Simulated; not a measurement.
`C[BH][GeH2][F]` + `CC(Cl)Br` → `CBC(Cl)Br` + `[CH3][GeH2][F]`  (formal exchange of groups at a B–Ge bond)

Computed with an electronic-structure code on PBE0-D4/def2-TZVP structures; ΔE is electronic, products minus reactants. CCSD(T)/CBS adds triple-zeta CCSD(T) − MP2 to the extrapolated MP2 energy (def2 sets, frozen cores). Functionals use def2-TZVPP. For Br, Ge outer-core shells are correlated without core-valence functions, which leaves a few kJ/mol of doubt a bond. Scalar relativity is left out up to krypton. Each species was taken in one conformer, which may not be the lowest. Close contacts that the SMILES don't draw, and that count in the energies: Br···B 2.46 Å in `CBC(Cl)Br`.

CCSD(T)/CBS gives -58.1 kJ/mol.

Problem. Another level gave -56.0 kJ/mol. Which?
A. SCS-MP2/def2-TZVPP
B. MP2/def2-TZVPP
C. HF/def2-TZVPP
D. PBE0/def2-TZVPP

Solution. D. PBE0 -56.0, SCS-MP2/def2-TZVPP -60.8, MP2/def2-TZVPP -67.3, HF/def2-TZVPP -44.0 kJ/mol.

Largest T1 diagnostic among the species: 0.012.

The D4 term adds −4.0 kJ/mol with B3LYP and −2.2 kJ/mol with PBE0; it sums over pairs of atoms, weighted by their polarisabilities, and B3LYP, whose exchange is more repulsive, gets the larger term. In def2-TZVPP, CCSD(T) changes the Hartree–Fock value by −16.8 kJ/mol (the triples alone add −3.8 kJ/mol) and MP2 changes it by −23.3 kJ/mol.

B3LYP here is the variant with VWN-RPA as its local correlation; programs differ in this.

CCSD(T)/CBS has its own doubt, a few kJ/mol and more with outer-core shells, so smaller differences from it don't rank the levels.

Wall times of runs on species here (8 to 10 atoms): PBE0-D4/def2-TZVPP single point (4 runs), 2.1 to 4.3 s each; PBE0-D4/def2-TZVP relaxation (4 runs), 12 to 50 s each; PBE0-D4/def2-TZVP vibrational analysis (2 runs), 66 to 96 s each; CCSD(T)/def2-TZVPP single point (4 runs), 52 s to 4.5 min each. They ran on 2 to 4 threads of Arm Neoverse V1 (where recorded). Some hosts were shared, so the times are rough. The program was a development build.
